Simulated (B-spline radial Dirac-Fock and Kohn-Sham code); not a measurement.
# Magnetic form factor of the 4d shell of Es⁶²⁺

System: the Es⁶²⁺ ion in the configuration [Kr] 4d1.

Calculated with a radial finite-basis atomic code, using Dirac-Fock densities. ⟨j_K⟩ is the integral of the 4d radial density with the spherical Bessel function j_K(4πsr), s = sin θ/λ.

```
s (Å⁻¹)    ⟨j0⟩    ⟨j2⟩    ⟨j4⟩
      0  1.0000  0.0000  0.0000
   0.05  0.9984  0.0006  0.0000
    0.1  0.9937  0.0025  0.0000
   0.15  0.9859  0.0056  0.0000
    0.2  0.9750  0.0099  0.0000
   0.25  0.9612  0.0154  0.0001
    0.3  0.9446  0.0219  0.0002
   0.35  0.9252  0.0295  0.0003
    0.4  0.9033  0.0379  0.0005
   0.45  0.8790  0.0472  0.0008
    0.5  0.8526  0.0572  0.0013
    0.6  0.7939  0.0789  0.0025
    0.7  0.7291  0.1021  0.0045
    0.8  0.6600  0.1257  0.0074
    0.9  0.5884  0.1488  0.0112
      1  0.5163  0.1705  0.0160
    1.1  0.4452  0.1900  0.0219
    1.2  0.3769  0.2065  0.0289
    1.4  0.2532  0.2291  0.0455
    1.6  0.1526  0.2360  0.0645
```

Radial moments of the shell: ⟨r²⟩ = 0.08567, ⟨r⁴⟩ = 0.01067, ⟨r⁶⟩ = 0.001724 in powers of bohr.
